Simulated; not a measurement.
Computed with an electronic-structure code on PBE0-D4/def2-TZVP structures; ΔE is electronic, products minus reactants. CBS: MP2 limit from def2 TZ/QZ plus the TZ coupled-cluster correction, frozen cores. This one scheme is used for every species. Functionals use def2-TZVPP. B3LYP here is the variant with VWN-RPA as its local correlation; programs differ in this. Triplets are unrestricted, without spin–orbit coupling. Each species was taken in one conformer, which may not be the lowest.

`BC(C)N=C=C` → `BCN=C=C` + `[CH2]` (triplet)  (formal loss of a carbene)

```
             level  ΔE (kJ/mol)
         r2SCAN-D4        412.4
             B3LYP        415.2
SCS-MP2/def2-TZVPP        441.0
CCSD(T)/def2-TZVPP        427.0
     HF/def2-QZVPP        286.5
    MP2/def2-QZVPP        448.0
      HF/CBS(def2)        286.5
    CCSD/CBS(def2)        425.9
```

(1) What does CCSD(T)/CBS give? (Estimate.)

Largest T1 diagnostic among the species: 0.013.

Answers

(1) The calculation gave: +438.0 kJ/mol. The listed levels differ from it by -25.6, -22.8, 3.0, -11.0, -151.5, 10.0, -151.5, -12.1 kJ/mol.

The D4 term adds +11.7 kJ/mol with B3LYP and +6.4 kJ/mol with PBE0; it sums over pairs of atoms, weighted by their polarisabilities, and B3LYP, whose exchange is more repulsive, gets the larger term. From PBE to PBE0 (25 % exact exchange), in def2-TZVPP and without D4, ΔE moves by −7.0 kJ/mol.

CCSD(T)/CBS has its own doubt, a few kJ/mol and more with outer-core shells, so smaller differences from it don't rank the levels.

Wall-clock times of runs on species here (3 to 14 atoms): PBE0-D4/def2-TZVPP single point (3 runs), 0.5 to 3.3 s each on 2 to 4 threads; CCSD(T)/def2-QZVPP single point, 5.5 s on 2 threads; PBE0-D4/def2-TZVP relaxation (3 runs), 2.4 s to 1.7 min each on 2 to 4 threads; CCSD(T)/def2-TZVPP single point (3 runs), 1 s to 14 min each on 2 to 4 threads. They ran on AMD EPYC 7R13 or Arm Neoverse V2. The hosts were shared, so the times are rough. The program was a development build.
